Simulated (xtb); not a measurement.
xtb input:

```bash
xtb mol.xyz --gfn 2 --ohess tight --chrg 0 --uhf 1
```
mol.xyz:
```
10

C     -1.74950841    -0.66077670    -0.05467684
C     -0.27518826    -0.68224116    -0.58693417
Sn     1.02730703     0.93303627     0.22770547
Cl     1.50570855     2.66335617    -1.30794512
Cl     0.30457247     2.04019782     2.19900200
Cl     3.15269638     0.11966109     0.80000169
H     -1.72706316    -0.76333874     1.04014574
H     -2.23792493    -1.46626073    -0.46954959
H      0.23681000    -1.58793192    -0.32339215
H     -0.30636002    -0.51442984    -1.62296666
```

Task: Predict the final energy.

Result: -22.17052 Eh (GFN2-xTB). The starting CH2CH2SnCl3 radical does not survive the optimisation: the Sn–C bond breaks, and this is the energy of a loose complex of ethylene and the SnCl3 radical. The final structure has one small imaginary frequency (about 13i cm⁻¹), so it is not a confirmed minimum.
